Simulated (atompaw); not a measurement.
Building the PAW (atompaw) potential for B (Z = 5) (PBE, scalar-relativistic).

| Item | Value |
| --- | --- |
| Element | B |
| Generator | atompaw 4.2.0.5 |
| Type | PAW |
| Functional | PBE |
| Relativity | scalar-relativistic |
| Frozen core | [He] |
| Valence charge | 3 |
| Reference configuration | 2s2 2p1 |
| Partial waves | 2s (bound): rc 3.00 bohr; 2s channel at -0.15 Ry: rc 3.00 bohr; 2p (bound): rc 3.00 bohr; 2p channel at 0.65 Ry: rc 3.00 bohr; 3d channel at -0.15 Ry: rc 3.00 bohr; 3d channel at 1 Ry: rc 3.00 bohr |
| Local potential | troulliermartins scheme with l = 3 at 0 Ry, radius 2.05 bohr |
| Core correction | smooth core density matched at 2.75 bohr |
| Augmentation charge | gaussian compensation charge, radius 2.20 bohr; PAW radius 3.00 bohr; waves and projectors: custom rrkj gramschmidtortho |

All-electron outer shells of the reference configuration (PBE, scalar-relativistic, ld1.x):

```
shell  level (eV)  outermost node (bohr)  outermost maximum (bohr)
   1s     -180.59                      –                      0.21
   2s       -9.44                   0.46                      1.52
   2p       -3.61                      –                      1.57
```

**Question.** Is a potential produced?

**Answer.** No. atompaw 4.2.0.5 stopped with "atompaw: The overlap operator has at least one negative eigenvalue!": the overlap operator built from these waves and projectors is not positive definite.

The atompaw run behind this lasted 0.33 s of wall time on one thread (processor not recorded).
